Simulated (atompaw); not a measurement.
**Scattering properties, PAW (atompaw) potential for Mo (Z = 42)**

```
Element                 : Mo
Generator               : atompaw 4.2.0.5
Type                    : PAW
Functional              : LDA (PW92)
Relativity              : scalar-relativistic
Frozen core             : [Ar] 3d10
Valence charge          : 14
Reference configuration : 4s2 4p6 4d5 5s0.75 5p0 (charge +0.25)
Partial waves           : 4s (bound): rc 1.75 bohr; 5s (bound): rc 2.10 bohr; 4p (bound): rc 1.60 bohr; 5p (bound, empty): rc 2.10 bohr; 4d (bound): rc 2.10 bohr; 4d channel at 1.65 Ry: rc 2.10 bohr
Local potential         : troulliermartins scheme with l = 3 at 0 Ry, radius 1.50 bohr
Core correction         : smooth core density matched at 1.70 bohr
Augmentation charge     : sinc compensation charge, radius 1.70 bohr; PAW radius 2.10 bohr; waves and projectors: custom polynom vanderbiltortho
```

The phase is arctan(r·u′/u) with u = r·R(r), unwrapped; energies in Ry, scanned from -7 to 5 Ry. A pole is an energy at which the radial function vanishes at the test radius. The pseudo phase is shifted by a multiple of π to meet the all-electron one at the reference energy, and phase errors are pseudo minus all-electron; the curves can meet again beyond the range given. Levels narrower than the energy grid can be missing from the lists of poles.

Task: For each channel, where are the poles, and over which energies does the pseudopotential scatter like the atom?

Result:

| channel | radius (bohr) | reference energy (Ry) | poles, all-electron | poles, pseudo | unbroken range about the reference energy with phases within 0.05 rad | phase error 1 Ry above the reference energy (rad) |
| --- | --- | --- | --- | --- | --- | --- |
| s | 2.11 | -0.42 | -4.61 | -4.61, 2.47 | below 0.9 | -0.015 |
| p | 2.11 | -0.17 | -2.50 | -2.50, 4.52 | below 1.6 | -0.004 |
| d | 2.11 | -0.40 | 0.87 | 0.87 | the whole range | -0.000 |

Phases in the p channel:

```json
{"E (Ry)": "-7.00", "all-electron": "1.362", "pseudo": "1.361"}
{"E (Ry)": "-6.76", "all-electron": "1.356", "pseudo": "1.355"}
{"E (Ry)": "-6.52", "all-electron": "1.350", "pseudo": "1.348"}
{"E (Ry)": "-6.28", "all-electron": "1.343", "pseudo": "1.341"}
{"E (Ry)": "-6.04", "all-electron": "1.335", "pseudo": "1.333"}
{"E (Ry)": "-5.80", "all-electron": "1.326", "pseudo": "1.324"}
{"E (Ry)": "-5.56", "all-electron": "1.315", "pseudo": "1.313"}
{"E (Ry)": "-5.32", "all-electron": "1.303", "pseudo": "1.301"}
{"E (Ry)": "-5.08", "all-electron": "1.288", "pseudo": "1.286"}
{"E (Ry)": "-4.84", "all-electron": "1.269", "pseudo": "1.267"}
{"E (Ry)": "-4.60", "all-electron": "1.245", "pseudo": "1.243"}
{"E (Ry)": "-4.36", "all-electron": "1.213", "pseudo": "1.210"}
{"E (Ry)": "-4.12", "all-electron": "1.164", "pseudo": "1.161"}
{"E (Ry)": "-3.88", "all-electron": "1.084", "pseudo": "1.081"}
{"E (Ry)": "-3.64", "all-electron": "0.924", "pseudo": "0.919"}
{"E (Ry)": "-3.40", "all-electron": "0.473", "pseudo": "0.468"}
{"E (Ry)": "-3.16", "all-electron": "-0.678", "pseudo": "-0.679"}
{"E (Ry)": "-2.92", "all-electron": "-1.292", "pseudo": "-1.292"}
{"E (Ry)": "-2.68", "all-electron": "-1.495", "pseudo": "-1.495"}
{"E (Ry)": "-2.44", "all-electron": "-1.591", "pseudo": "-1.591"}
{"E (Ry)": "-2.20", "all-electron": "-1.649", "pseudo": "-1.649"}
{"E (Ry)": "-1.96", "all-electron": "-1.689", "pseudo": "-1.690"}
{"E (Ry)": "-1.72", "all-electron": "-1.721", "pseudo": "-1.722"}
{"E (Ry)": "-1.48", "all-electron": "-1.748", "pseudo": "-1.749"}
{"E (Ry)": "-1.24", "all-electron": "-1.773", "pseudo": "-1.773"}
{"E (Ry)": "-1.00", "all-electron": "-1.797", "pseudo": "-1.797"}
{"E (Ry)": "-0.76", "all-electron": "-1.821", "pseudo": "-1.821"}
{"E (Ry)": "-0.52", "all-electron": "-1.845", "pseudo": "-1.845"}
{"E (Ry)": "-0.28", "all-electron": "-1.872", "pseudo": "-1.872"}
{"E (Ry)": "-0.04", "all-electron": "-1.902", "pseudo": "-1.902"}
{"E (Ry)": "0.20", "all-electron": "-1.936", "pseudo": "-1.936"}
{"E (Ry)": "0.44", "all-electron": "-1.975", "pseudo": "-1.976"}
{"E (Ry)": "0.68", "all-electron": "-2.023", "pseudo": "-2.025"}
{"E (Ry)": "0.92", "all-electron": "-2.082", "pseudo": "-2.087"}
{"E (Ry)": "1.16", "all-electron": "-2.156", "pseudo": "-2.169"}
{"E (Ry)": "1.40", "all-electron": "-2.254", "pseudo": "-2.281"}
{"E (Ry)": "1.64", "all-electron": "-2.387", "pseudo": "-2.442"}
{"E (Ry)": "1.88", "all-electron": "-2.568", "pseudo": "-2.679"}
{"E (Ry)": "2.12", "all-electron": "-2.814", "pseudo": "-3.017"}
{"E (Ry)": "2.36", "all-electron": "-3.121", "pseudo": "-3.424"}
{"E (Ry)": "2.60", "all-electron": "-3.446", "pseudo": "-3.794"}
{"E (Ry)": "2.84", "all-electron": "-3.731", "pseudo": "-4.064"}
{"E (Ry)": "3.08", "all-electron": "-3.949", "pseudo": "-4.249"}
{"E (Ry)": "3.32", "all-electron": "-4.108", "pseudo": "-4.378"}
{"E (Ry)": "3.56", "all-electron": "-4.224", "pseudo": "-4.474"}
{"E (Ry)": "3.80", "all-electron": "-4.310", "pseudo": "-4.548"}
{"E (Ry)": "4.04", "all-electron": "-4.377", "pseudo": "-4.610"}
{"E (Ry)": "4.28", "all-electron": "-4.429", "pseudo": "-4.663"}
{"E (Ry)": "4.52", "all-electron": "-4.471", "pseudo": "-4.713"}
{"E (Ry)": "4.76", "all-electron": "-4.506", "pseudo": "-4.762"}
{"E (Ry)": "5.00", "all-electron": "-4.535", "pseudo": "-4.813"}
```

The atompaw run behind this took 4 s of wall time on one thread (processor not recorded).
